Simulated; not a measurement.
Reactions of C2H7AlSSi (`C=[C]([AlH2])[SiH2]S`).

Program: an electronic-structure code. Geometries: PBE0-D4/def2-TZVP. ΔE: electronic, gas phase. CBS: MP2 limit from def2 TZ/QZ plus the TZ coupled-cluster correction, frozen cores. This one scheme is used for every species. Double bonds are as drawn, so ΔE can hold a change between cis and trans. One conformer a species, not always the lowest. Close contacts that the SMILES don't draw, and that count in the energies: S···Al 2.57 Å in `C=[C]([AlH2])[SiH2]S`; Al···F 2.01 Å in `FC[SiH2][NH][AlH2]`.

Problem. Order these by ΔE at CCSD(T)/CBS, lowest first. (Estimate.)
A. `C=[C]([AlH2])[SiH2]S` → `C=[C]([AlH2])S` + `[SiH2]`
B. `C=[C]([AlH2])[SiH2]S` + `OCO` → `OCO[SiH2]S` + `C=[CH][AlH2]`
C. `C=[C]([AlH2])[SiH2]S` + `N[SiH2]CF` → `FC[SiH2][NH][AlH2]` + `C=C[SiH2]S`
D. `C=[C]([AlH2])[SiH2]S` + NH₃ → `C=[C](N)[AlH2]` + `[SiH3]S`
E. `C=[C]([AlH2])[SiH2]S` + `C[SiH2][SiH2]Cl` → `C[SiH2][SiH]([AlH2])Cl` + `C=C[SiH2]S`
F. `C=[C]([AlH2])[SiH2]S` + CH₃SH → `C=[C]([AlH2])SC` + `[SiH3]S`
G. `C=[C]([AlH2])[SiH2]S` + `O/C=N/[SiH3]` → `[AlH2][O]/C=N\[SiH3]` + `C=C[SiH2]S`
H. `C=[C]([AlH2])[SiH2]S` + HCl → `C=C(Cl)[SiH2]S` + `[AlH3]`

Solution. C (-102.3 kJ/mol), G (-87.9 kJ/mol), B (-68.1 kJ/mol), E (+25.9 kJ/mol), F (+54.4 kJ/mol), D (+80.6 kJ/mol), H (+90.3 kJ/mol), A (+350.8 kJ/mol).

Largest T1 diagnostic: 0.015, for `[AlH2][O]/C=N\[SiH3]`.

Wall times of runs on species here (2 to 13 atoms): PBE0-D4/def2-TZVP relaxation (21 runs), 0.65 s to 2.6 min each; PBE0-D4/def2-TZVP vibrational analysis (16 runs), 0.9 s to 7.8 min each. They ran on 2 to 4 threads of various AMD EPYC, Arm Neoverse and Intel Xeon processors (where recorded). Some hosts were shared, so the times are rough. The program was a development build.
